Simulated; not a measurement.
Species: Dy51+. Configuration: [Ne] 3s2 3p3. Calculated with a radial shooting solver on a logarithmic mesh with Libxc functionals: scalar-relativistic Kohn-Sham, exchange-only r2SCAN, spin-polarised, spherical densities, finite nucleus; open shells are filled with parallel spins first (spin-orbit coupling, left out, can overturn this in heavy ions); meta-GGA in the generalised Kohn-Sham scheme; Fermi nuclear charge, rms radius 5.2218 fm.

Local quantities along the radius. ELF = 1/(1 + alpha^2) is the electron localisation function; alpha = (tau - tau_W)/tau_unif compares the Pauli kinetic energy density with that of the uniform gas (summed over spins). tau is taken from the large components.

```
   r/bohr * ELF (the largest magnitude, 0.999, reaches the edge; | marks zero)
 0.001452 |                                                      *
 0.001802 |                                                      *
 0.002236 |                                                      *
 0.002775 |                                                      *
 0.003444 |                                                      *
 0.004274 |                                                      *
 0.005305 |                                                      *
 0.006584 |                                                      *
 0.008171 |                                                      *
  0.01014 |                                                     *
  0.01259 |                                                    *
  0.01562 |                                                *
  0.01939 |                                      *
  0.02406 |                        *
  0.02986 |                 *
  0.03706 |                   *
    0.046 |                               *
  0.05709 |                                         *
  0.07085 |                                             *
  0.08794 |                                         *
   0.1091 |                     *
   0.1355 |        *
   0.1681 |                       *
   0.2086 |                                             *
    0.259 |                                                *
   0.3214 |                                           *
   0.3989 |                     *
    0.495 | *
   0.6144 *
```

On this mesh the ELF has minima near r = 0.030, 0.14 bohr, which separate the shells, and maxima near 0.071 (0.84), 0.26 (0.90).

Run time: the calculation behind this took 0.11 s of wall time on one thread (processor not recorded).
